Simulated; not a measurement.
Problem. Coulomb parameter of the 4f shell of the ytterbium ion Yb2+ in the model configuration [Xe] 4f13 6p1, as a second difference U = [E(n + 0.5) + E(n - 0.5) - 2 E(n)] / (0.5)^2 with all orbitals relaxed. "Bare": the charge of the atom changes with n. "Screened": the 6p shell takes up the change at fixed total charge, which measures U(4f,4f) + U(6p,6p) - 2 U(4f,6p). All-electron calculation, scalar-relativistic Kohn-Sham, r2SCAN, spin-unpolarised, spherical densities, finite nucleus; meta-GGA in the generalised Kohn-Sham scheme; Fermi nuclear charge, rms radius 5.3108 fm. Program: a radial shooting solver on a logarithmic mesh with Libxc functionals. Estimate both.

Solution. U(bare) = 18.778 eV, U(screened by 6p) = 9.264 eV, against the Slater integral F0(4f,4f) = 34.782 eV with frozen orbitals.

Cost: 5 timed runs behind this took 0.14 to 0.15 s of wall time each (median 0.15 s), on one thread (processor not recorded).
